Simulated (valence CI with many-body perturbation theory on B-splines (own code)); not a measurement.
# E1 transitions of Mc⁸⁴⁺

Calculated by relativistic CI+MBPT: three valence electrons over a frozen Dirac-Fock core [Ar] 3d10, radial functions for each j: 11 s, 11 p, 9 d, 7 f, 5 g, 2 h, 1 i, with the one-electron correlation potential Σ1, the two-electron term Σ2, the three-electron term Σ3, Breit, model QED; selected CI, second order for the rest (own B-spline code, finite nucleus).

No measured spectrum was set against this ion. As an estimate, large intervals hold to a few tenths of a per cent, small ones and those within an open d or f shell to about a per cent. The start configuration was taken from a lighter ion of the sequence.

Lines 1 to 50 of 259 in falling wavelength, among levels below 3219.2 eV, chosen from the strongest by gf and those to the six lowest levels. Wavelengths and rates use the calculated energies. Electric multipoles are in the length gauge, E1 and E2 with the static RPA response of the core. Weak lines are less certain than strong ones. Lines between different terms over intervals too small for the method are left out, as are lines whose strength nearly cancels. The highest levels of a list are the least certain.

Levels are named by their leading jj configuration (3d3/2^4 stands for four electrons in 3d with j = 3/2), which in mixed levels can hold well under half, so a name can repeat and another be missing. Letters in brackets count levels of one name in rising energy.

```tsv
λ vac (nm)	Upper	Lower	A (s⁻¹)	S (a.u.)
6.629	(4p1/2 4p3/2 4d3/2) J=7/2	(4s 4p3/2 4d3/2) J=5/2 [b]	2.45e+10	2.81e-02
6.527	(4s 4p1/2 4p3/2) J=3/2 [a]	(4s^2 4p3/2) J=3/2	8.04e+09	4.41e-03
6.510	(4s 4p1/2 4d3/2) J=5/2	(4s^2 4d3/2) J=3/2	4.30e+10	3.52e-02
6.278	(4p1/2 4p3/2 4d5/2) J=9/2	(4s 4p3/2 4d5/2) J=7/2 [b]	2.17e+10	2.65e-02
6.122	(4p1/2^2 4d3/2) J=3/2	(4s 4p1/2 4d3/2) J=3/2 [b]	4.00e+10	1.81e-02
6.112	(4p1/2 4p3/2^2) J=5/2	(4s 4p3/2^2) J=3/2	3.77e+10	2.55e-02
6.096	(4s 4p1/2 4f5/2) J=7/2	(4s^2 4f5/2) J=5/2	6.35e+10	5.68e-02
6.028	(4s 4p1/2 4d5/2) J=7/2	(4s^2 4d5/2) J=5/2	5.82e+10	5.03e-02
5.994	(4s 4p1/2 4p3/2) J=5/2	(4s^2 4p3/2) J=3/2	5.32e+10	3.39e-02
5.982	(4s 4p1/2 4f7/2) J=9/2	(4s^2 4f7/2) J=7/2	7.90e+10	8.34e-02
5.902	(4p1/2 4p3/2 4d3/2) J=5/2 [a]	(4s 4p3/2 4d3/2) J=5/2 [a]	3.80e+10	2.32e-02
5.869	(4p1/2 4p3/2 4d5/2) J=9/2	(4s 4p3/2 4d5/2) J=7/2 [a]	2.54e+10	2.54e-02
5.861	(4p1/2 4p3/2 4d3/2) J=5/2 [a]	(4s 4p3/2 4d3/2) J=3/2 [a]	2.61e+10	1.56e-02
5.853	(4s 4p1/2 4f7/2) J=7/2 [b]	(4s^2 4f7/2) J=7/2	6.02e+10	4.77e-02
5.839	(4s 4p1/2 4f5/2) J=5/2 [b]	(4s^2 4f5/2) J=5/2	5.90e+10	3.48e-02
5.831	(4p1/2 4p3/2 4d3/2) J=5/2 [b]	(4s 4p3/2 4d3/2) J=5/2 [b]	2.73e+10	1.60e-02
5.823	(4s 4p1/2 4f5/2) J=3/2	(4s^2 4f5/2) J=5/2	7.46e+10	2.91e-02
5.773	(4s 4p1/2 4f7/2) J=5/2	(4s^2 4f7/2) J=7/2	7.51e+10	4.28e-02
5.768	(4p1/2 4p3/2 4d3/2) J=7/2	(4s 4p3/2 4d3/2) J=7/2	4.79e+10	3.63e-02
5.739	(4s 4p1/2 4d5/2) J=5/2 [b]	(4s^2 4d5/2) J=5/2	6.01e+10	3.36e-02
5.738	(4p1/2 4p3/2 4d3/2) J=3/2 [a]	(4s 4p3/2 4d3/2) J=3/2 [a]	4.32e+10	1.61e-02
5.708	(4p1/2 4p3/2 4d5/2) J=5/2 [a]	(4s 4p3/2 4d5/2) J=3/2 [a]	5.25e+10	2.89e-02
5.704	(4p1/2^2 4p3/2) J=3/2	(4s 4p1/2 4p3/2) J=3/2 [b]	5.84e+10	2.14e-02
5.690	(4s 4p1/2^2) J=1/2	(4s^2 4p1/2) J=1/2	1.23e+11	2.24e-02
5.673	(4s 4p1/2 4d5/2) J=3/2	(4s^2 4d5/2) J=5/2	7.68e+10	2.77e-02
5.642	(4p1/2^2 4d5/2) J=5/2	(4s 4p1/2 4d5/2) J=3/2	5.86e+10	3.12e-02
5.642	(4s 4p1/2 4d3/2) J=3/2 [b]	(4s^2 4d3/2) J=3/2	5.37e+10	1.90e-02
5.597	(4p1/2^2 4f5/2) J=5/2	(4s 4p1/2 4f5/2) J=3/2	7.32e+10	3.80e-02
5.583	(4p1/2^2 4f5/2) J=5/2	(4s 4p1/2 4f5/2) J=5/2 [b]	8.53e+10	4.40e-02
5.579	(4p1/2^2 4d5/2) J=5/2	(4s 4p1/2 4d5/2) J=5/2 [b]	7.51e+10	3.86e-02
5.579	(4p1/2 4p3/2 4d5/2) J=5/2 [b]	(4s 4p3/2 4d5/2) J=7/2 [b]	4.21e+10	2.17e-02
5.561	(4p1/2 4p3/2^2) J=1/2	(4s 4p3/2^2) J=1/2	1.19e+11	2.03e-02
5.537	(4p1/2^2 4f7/2) J=7/2	(4s 4p1/2 4f7/2) J=5/2	1.04e+11	7.00e-02
5.471	(4p1/2 4p3/2 4d5/2) J=3/2	(4s 4p3/2 4d5/2) J=5/2 [a]	1.07e+11	3.46e-02
5.468	(4s 4p1/2 4p3/2) J=3/2 [b]	(4s^2 4p3/2) J=3/2	8.06e+10	2.60e-02
5.465	(4p1/2^2 4f7/2) J=7/2	(4s 4p1/2 4f7/2) J=7/2 [b]	1.01e+11	6.52e-02
5.416	(4p1/2 4p3/2 4d5/2) J=5/2 [a]	(4s 4p3/2 4d5/2) J=5/2 [a]	6.22e+10	2.93e-02
5.391	(4s 4p1/2 4p3/2) J=1/2	(4s^2 4p3/2) J=3/2	8.61e+10	1.33e-02
5.367	(4p1/2^2 4f5/2) J=5/2	(4s 4p1/2 4f5/2) J=7/2	1.57e+11	7.20e-02
5.358	(4p1/2^2 4f7/2) J=7/2	(4s 4p1/2 4f7/2) J=9/2	1.49e+11	9.05e-02
5.348	(4p1/2^2 4d3/2) J=3/2	(4s 4p1/2 4d3/2) J=5/2	1.68e+11	5.06e-02
5.330	(4p1/2^2 4d5/2) J=5/2	(4s 4p1/2 4d5/2) J=7/2	1.52e+11	6.83e-02
5.279	(4p1/2 4p3/2 4d5/2) J=7/2	(4s 4p3/2 4d5/2) J=9/2	1.20e+11	6.97e-02
5.261	(4p1/2 4p3/2^2) J=3/2	(4s 4p3/2^2) J=5/2	1.29e+11	3.72e-02
5.254	(4p1/2 4p3/2 4d5/2) J=5/2 [b]	(4s 4p3/2 4d5/2) J=7/2 [a]	7.34e+10	3.15e-02
5.225	(4p1/2^2 4p3/2) J=3/2	(4s 4p1/2 4p3/2) J=5/2	1.75e+11	4.93e-02
5.205	(4p1/2 4p3/2^2) J=5/2	(4s 4p3/2^2) J=5/2	8.41e+10	3.51e-02
5.160	(4p1/2 4p3/2 4d5/2) J=9/2	(4s 4p3/2 4d5/2) J=9/2	7.84e+10	5.31e-02
5.155	(4p1/2 4p3/2 4d3/2) J=5/2 [b]	(4s 4p3/2 4d3/2) J=7/2	1.30e+11	5.27e-02
5.031	(4p1/2 4p3/2 4d3/2) J=3/2 [b]	(4s 4p3/2 4d3/2) J=5/2 [a]	8.36e+10	2.10e-02
```

The calculation behind this took 5.2 min (wall time) on one thread of AMD EPYC 7R43 (Zen 3). The host was shared with other jobs.
